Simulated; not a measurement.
Species: CH3Br2Ge, charge 0, multiplicity 2. It need not be the lowest isomer of its formula. 
Structure (B3LYP-D3(BJ)/def2-TZVP minimum search):
```
C
H 1 1.0880
H 1 1.0880 2 110.90
H 1 1.0895 2 110.48 3 122.84
Ge 1 1.9871 2 108.91 4 117.32
Br 5 2.3512 1 107.27 2 -177.64
Br 5 2.3512 1 107.27 2 -61.29
```
Charge 0, spin multiplicity 2.

Computed values are from the program. Correlated levels leave the core frozen unless marked. UHF or UKS for open shells. Spin-orbit coupling is left out. Frozen are the shells of the preceding noble gas and the d and f shells that filled before the atom's block. No relativistic terms. CBS marks a two-point X^-3 extrapolation of the correlation energy; Hartree-Fock from the larger set.

**Question.** What is the T1 diagnostic at CCSD/aug-cc-pVQZ?

**Answer.** 0.013.

**Question.** What is the total energy at CCSD(T)/CBS(aug-cc-pVTZ,aug-cc-pVQZ)?

**Answer.** -7260.8117 Eh.

**Question.** What is the atomisation energy De at CCSD(T)/CBS(aug-cc-pVTZ,aug-cc-pVQZ)?

**Answer.** 2153.8 kJ/mol.

**Question.** What is the dipole moment at CCSD(T)/aug-cc-pVDZ?

**Answer.** 2.54 D.
